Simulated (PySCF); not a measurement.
**Spectroscopy problems**

- geometry from GFN2-xTB
- σ from GIAO-PBE0/pcSseg-1
- program: PySCF 2.14
- non-relativistic, a single conformation, gas phase, equivalent nuclei averaged

δ = σ(ref) − σ, references computed at the same level: 1H, 13C vs TMS. Splittings of carbon signals by F and P are missing where no couplings were computed. Where no couplings were computed, multiplicities follow the n + 1 count of equivalent neighbours, and m marks all less simple cases (inequivalent or close neighbours, rings, F or P nearby). Shifts are as computed. Against solution values, carbons near 30 ppm lie about +3 ppm off and those near 130 ppm about +5 ppm. Of 1211 compounds with measured shifts, 218 miss one by over three times the rms of a fit or turn the order of signals round; such compounds aren't used in these exercises. OH and NH positions are gas-phase values without hydrogen bonding to other molecules.

Question: C$_{5}$H$_{6}$O$_{4}$. 1H NMR (400 MHz, computed): δ 10.04 (d, 1H), 8.16 (s, 1H), 7.52 (m, 1H), 5.47 (m, 1H), 4.62 (m, 1H), 3.78 (m, 1H). 13C{1H} NMR (computed): δ 200.8 (CH), 164.0 (CH), 98.0 (CH), 68.6 (CH2), 53.3 (CH). Identify the compound.

Answer: `O=CO[C@@H]1OC[C@@H]1C=O`. The formula gives 3 degrees of unsaturation (1 ring in the answer). 5 carbon signals for 5 carbons: no two carbons are equivalent. Carbon types of the structure: 4 × CH, 1 × CH2, which accounts for all hydrogens. δC 200.8: aldehyde carbonyl carbon; the double bond to the heteroatom, with no lone-pair donor beside it, deshields it most. δC 164.0: ester carbonyl carbon; it is a carbonyl in resonance with an O or N lone pair, the region of acids, esters and amides. δC 98.0: sp3 carbon bearing two oxygens; 2 electronegative neighbours deshield it. δH 10.04: hydrogen on an aldehyde carbonyl carbon; the formyl region, downfield of aromatic protons.

This is the structure that produced the data.

Question: C$_{6}$H$_{7}$N$_{3}$Si. 1H NMR (400 MHz, computed): δ 11.86 (br s, 1H), 8.62 (s, 1H), 8.36 (d, 1H), 7.96 (d, 1H), 4.75 (s, 3H). 13C{1H} NMR (computed): δ 148.8 (C), 148.2 (C), 137.6 (CH), 134.0 (CH), 133.0 (C), 124.3 (CH). What is it?

Answer: `[SiH3]c1ccc2n[nH]nc2c1`. Rings plus π bonds: 6 (2 rings in the answer). 6 carbon signals for 6 carbons: no two carbons are equivalent. Carbon types of the structure: 3 × C, 3 × CH, leaving 4 H on heteroatoms. δC 137.6, 134.0, 124.3: aromatic CH. δC 133.0: substituted aromatic carbon. δH 11.86: hydrogen on a pyrrole-type ring nitrogen; labile proton, position sensitive to the medium. δH 8.62, 8.36, 7.96: hydrogen on an aromatic CH; it sits in the deshielding region of the aromatic ring current.

This is the structure that produced the data.

Question: C$_{2}$H$_{9}$FOSi$_{2}$. 1H NMR (300 MHz, computed): δ 5.32 (m, 1H), 5.26 (m, 1H), 5.02 (m, 1H), 0.44 (m, 3H), 0.24 (m, 3H). 13C{1H} NMR (computed): δ 1.0, 0.6. Identify the compound.

Answer: `C[SiH2]O[Si@@H](C)F`. The formula gives 0 degrees of unsaturation. 2 carbon signals for 2 carbons: no two carbons are equivalent. Carbon types of the structure: 2 × CH3, leaving 3 H on heteroatoms. δC 1.0, 0.6: methyl carbon bonded to Si; an electropositive neighbour leaves it electron-rich and shielded. δH 5.32, 5.26: hydrogen on a silicon bonded to C, O. δH 5.02: hydrogen on a silicon bonded to C, F, O. δH 0.44, 0.24: hydrogen on a methyl carbon bonded to Si; an electropositive neighbour shields it, as in TMS itself.

The shifts were computed for this structure.

Timing: 3 timed runs behind this (PBE0/pcSseg-1 NMR shielding; inputs of 15 to 17 atoms) needed 28 to 68 s of wall time each, on one thread of Arm Neoverse N1 or Arm Neoverse V2. The hosts were shared with other jobs, which can slow a run.
